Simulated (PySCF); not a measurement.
**How methods differ on the excitation energy of At⁺**

At⁺ [Xe] 4f14 5d10 6s2 6p4 (3P) → At⁺ [Xe] 4f14 5d10 6s2 6p3 7s1 (5S), as a difference of total energies. Calculation: PySCF 2.14, in aug-cc-pwCVTZ-DK3 with one added diffuse shell each of s, d, f type (12s10p9d6f1g, 138 functions); scalar relativity by spin-free X2C-1e. The calculations carry no spin-orbit coupling.

| method | excitation energy (eV) |
| --- | --- |
| UHF | 7.977 |
| M06 | 8.769 |
| BP86 | 8.523 |

Spin-orbit coupling is strong in these open shells (close to jj coupling). The scalar numbers leave it out and a first-order estimate fails, so it can dominate the gap to the real levels.

The promoted electron is Rydberg-like, and one or two diffuse shells describe it only roughly, which tends to raise the upper state.
